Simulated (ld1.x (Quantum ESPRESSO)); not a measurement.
## PBE ultrasoft dataset for Po (Z = 84), fully relativistic all-electron reference.

Po, ultrasoft, made with ld1.x (Quantum ESPRESSO) 7.5 (PBE, fully relativistic). Core [Xe] 4f14, reference 5d10 6s2 6p4. Waves: 6s (bound): rcut 1.50, rcutus 1.90 bohr; 6s channel at 0.25 Ry: rcut 1.50, rcutus 1.90 bohr; 6p (bound): rcut 1.90, rcutus 2.66 bohr; 6p channel at 0.75 Ry: rcut 1.90, rcutus 2.66 bohr; 5d (bound): rcut 1.45, rcutus 1.60 bohr; 5d channel at -1.2 Ry: rcut 1.45, rcutus 1.60 bohr. Local part: all-electron potential smoothed inside 1.80 bohr (lloc = -2). Core correction: none. Augmentation charge: PSQ, inside the norm-conserving radii.

Open shells are filled in proportion to 2j + 1 (rel_dist='average').

Poles of the logarithmic derivatives, all-electron (AE) and pseudo (PS). s: poles at -0.7 (AE) and -0.7 (PS) Ry. p1/2: poles at 0.4 (AE) and 0.4 (PS) Ry. p3/2: poles at 1.0 (AE) and 1.0 (PS) Ry. d3/2: poles at -2.5, 3.1 (AE) and -2.5, 3.1 (PS) Ry. d5/2: poles at -2.3, 3.2 (AE) and -2.3, 3.2 (PS) Ry. Test radius 2.90 bohr.

* Cutoffs needed: 55 Ry and 100 Ry (the cutoffs (Ry, on a coarse ladder) from which the occupation-weighted sum of valence levels, in a spherical-Bessel basis at the reference potential, stays within 10 and 1 mRy of its value at 400 Ry)
* Ghost test: no extra level below or beside the all-electron valence levels (s, p1/2, p3/2, d3/2, d5/2, f tested) (spherical-Bessel basis up to 400 Ry, 20 bohr box)
* Largest excitation error: -66 meV (all-electron minus pseudo) for 5d9 6s2 6p5, out of 7 test configurations
* Lowest eigenvalue of the overlap operator: 0.42 (s channel)
* Density cutoff estimated by the generator: 198 Ry

The run behind this took 3.5 s of wall time on one thread (processor not recorded).
